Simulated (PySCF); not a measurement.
Species: Zr(C5H4NH2)Cl3, C5H6Cl3NZr (singlet state).
Z-matrix (Å and degrees, PBE0-D3(BJ)/def2-SVP geometry), rows numbered from 1:
```
Zr
C   1  2.5220
N   2  1.3716  1  120.08
C   2  1.4228  1   71.58  3   121.98
C   4  1.4225  1   72.73  2  -114.90
C   5  1.4087  1   73.35  4  -115.11
C   6  1.4225  1   73.78  5  -115.06
H   3  1.0126  2  116.39  1   -68.88
H   3  1.0126  2  116.40  1    68.67
H   4  1.0885  1  119.01  2   122.76
H   5  1.0892  1  117.31  4   122.34
H   6  1.0893  1  117.24  5   122.59
H   7  1.0885  1  118.94  2  -122.79
Cl  1  2.3587  2  144.40  4   -57.12
Cl  1  2.3679  2   95.29  4   174.60
Cl  1  2.3683  2   94.75  4    70.32
```

Computed, not measured: PBE0-D3(BJ)/def2-SVP geometry optimisation, gas phase, def2 core potentials past Kr (PySCF).

Take the most abundant isotopes and a rigid rotor. The values belong to one conformer.

(1) Give the principal moments of inertia and the rotational constants in MHz.

(2) Classify the top.

(3) Is it planar, by Δ = Ic − Ia − Ib?

(4) Give the other two planar moments, Paa and Pbb, and the rms extents of the mass along the axes.

(5) Which lines would a microwave search look for?

(6) Estimate the classical rotational partition function at 10 K, 298.15 K and 500 K.

## Answers

(1) Ia = 646.66, Ib = 810.70, Ic = 856.08 u·Å²; 505379 MHz·u·Å²/I gives A = 781.5, B = 623.4, C = 590.3 MHz.

(2) An asymmetric top. Ray's parameter κ = (2B − A − C)/(A − C) = -0.654; −1 is the prolate and +1 the oblate limit.

(3) Not planar: Δ = Ic − Ia − Ib = -601.28 u·Å². For a rigid frame Δ = −2 Σ m c², so Σ m c² = 300.64 u·Å² lies off the ab plane: 14.67 from hydrogen and 285.97 from heavier atoms. The atom farthest from that plane is 2.18 Å away.

(4) Paa = Σ m a² = (Ib + Ic − Ia)/2 = 510.06 and Pbb = Σ m b² = (Ia + Ic − Ib)/2 = 346.02 u·Å². With the mass M = 274.86 u, the rms extents √(P/M) along a, b and c are 1.36, 1.12, 1.05 Å.

(5) The dipole components are |μa| = 4.22 D, |μb| = 1.55 D, |μc| = 0.00 D; the mirror of this Cs structure is the ab plane, so μc vanishes by symmetry (the 0.01 D computed is a residue) and there are no c-type lines. Intensities carry the squares of the components, which stand as 1.00 : 0.14 (a : b). Some lines, for components of 0.1 D or more:

```csv
type,branch,"J(Ka,Kc)",MHz,lower level (cm⁻¹)
a,Q,"4(1,3) ← 4(1,4)",328,0.405
b,Q,"3(2,1) ← 3(1,2)",451,0.252
b,Q,"2(2,0) ← 2(1,1)",479,0.129
b,Q,"2(2,1) ← 2(1,2)",574,0.126
b,Q,"4(2,3) ← 4(1,4)",696,0.405
b,Q,"3(3,0) ← 3(2,1)",854,0.267
b,Q,"3(3,1) ← 3(2,2)",876,0.266
b,Q,"4(4,0) ← 4(3,1)",1212,0.458
a,R,"2(1,2) ← 1(1,1)",2394,0.046
a,R,"2(0,2) ← 1(0,1)",2423,0.040
b,R,"2(2,1) ← 1(1,0)",2935,0.047
b,R,"2(2,0) ← 1(1,1)",2973,0.046
a,R,"3(1,2) ← 2(1,1)",3688,0.129
b,R,"3(1,3) ← 2(0,2)",3719,0.121
b,R,"4(2,2) ← 3(3,1)",4040,0.295
b,R,"3(2,2) ← 2(1,1)",4116,0.129
b,R,"3(2,1) ← 2(1,2)",4237,0.126
b,R,"3(3,0) ← 2(2,1)",4518,0.145
b,R,"4(0,4) ← 3(1,3)",4717,0.245
a,R,"4(2,3) ← 3(2,2)",4851,0.266
a,R,"4(3,1) ← 3(3,0)",4866,0.295
a,R,"4(2,2) ← 3(2,1)",4893,0.267
a,R,"4(1,3) ← 3(1,2)",4910,0.252
b,R,"4(2,3) ← 3(1,2)",5279,0.252
```

(6) Point group Cs, symmetry number σ = 1; q = (√π/σ)·√((kT/h)³/(ABC)), k/h = 20836.6 MHz/K: 9940 at 10 K, 1620000 at 298.15 K, 3510000 at 500 K.

PBE0-D3(BJ)/def2-SVP frequencies: not computed here. These are rigid-rotor constants of the computed structure; measured ground-state constants (B0) also hold zero-point vibration. A rigid rotor knows nothing of inversion at nitrogen, which can split or shift real lines. Quadrupole hyperfine structure (14N, 35Cl) is left out.

Run time: the PBE0-D3(BJ)/def2-SVP geometry optimisation behind this (16 atoms in its input) needed 11 min on one thread of Intel Xeon Platinum 8488C, with a peak memory of 1.1 GiB. The host was shared, so the time is rough.
